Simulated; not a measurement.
Reaction (cleavage of the Ge–Si bond): `BO[SiH2][GeH3]` + `C[NH][InH2]` → `C[N]([GeH3])[InH2]` + `BO[SiH3]`

Gas-phase electronic energies from the program, PBE0-D4/def2-TZVP geometries. CBS: MP2 limit from def2 TZ/QZ plus the TZ coupled-cluster correction, frozen cores. Functionals use def2-TZVPP. B3LYP here is the variant with VWN-RPA as its local correlation; programs differ in this. Elements past krypton have def2 core potentials. For Ge, In outer-core shells are correlated without core-valence functions, which leaves a few kJ/mol of doubt a bond. Scalar relativity is left out up to krypton. One conformer a species, not always the lowest.

| level | ΔE (kcal/mol) | difference from CCSD(T)/CBS |
| --- | --- | --- |
| PBE-D4 | 5.0 | 5.1 |
| r2SCAN-D4 | 3.0 | 3.1 |
| PBE0-D4 | 4.2 | 4.3 |
| B3LYP-D4 | 2.1 | 2.2 |
| ωB97X-V | 1.4 | 1.5 |
| ωB97M-V | 1.5 | 1.6 |
| B2PLYP | 0.5 | 0.6 |
| PBE | 5.6 | 5.7 |
| r2SCAN | 3.1 | 3.2 |
| PBE0 | 4.6 | 4.7 |
| B3LYP | 2.9 | 3.0 |
| HF/def2-TZVPP | -1.2 | -1.1 |
| MP2/def2-TZVPP | -2.7 | -2.6 |
| SCS-MP2/def2-TZVPP | -3.0 | -2.9 |
| CCSD/def2-TZVPP | -0.4 | -0.3 |
| CCSD(T)/def2-TZVPP | -0.7 | -0.6 |
| HF/def2-QZVPP | -1.4 | -1.3 |
| MP2/def2-QZVPP | -2.4 | -2.3 |
| SCS-MP2/def2-QZVPP | -2.8 | -2.7 |
| HF/CBS(def2) | -1.4 | -1.3 |
| MP2/CBS(def2) | -2.1 | -2.0 |
| CCSD/CBS(def2) | 0.2 | 0.3 |
| CCSD(T)/CBS | -0.1 | 0 |

Largest T1 diagnostic among the species: 0.016.

From PBE to PBE0 (25 % exact exchange), in def2-TZVPP and without D4, ΔE moves by −1.0 kcal/mol. The D4 term adds −0.9 kcal/mol with B3LYP and −0.4 kcal/mol with PBE0; it sums over pairs of atoms, weighted by their polarisabilities, and B3LYP, whose exchange is more repulsive, gets the larger term.

CCSD(T)/CBS has its own doubt, a few kJ/mol and more with outer-core shells, so smaller differences from it don't rank the levels.

Wall-clock times of runs on species here (8 to 12 atoms): PBE-D4/def2-TZVPP single point (4 runs), 0.95 to 3.6 s each on 2 to 4 threads, plus one NVIDIA H100 GPU for one of the runs; CCSD(T)/def2-TZVPP single point (4 runs), 6 s to 4.9 min each on 2 to 4 threads, plus one NVIDIA H100 GPU for one of the runs. They ran on various AMD EPYC and Arm Neoverse processors (where recorded). Some hosts and some GPUs were shared, so the times are rough. The program was a development build.
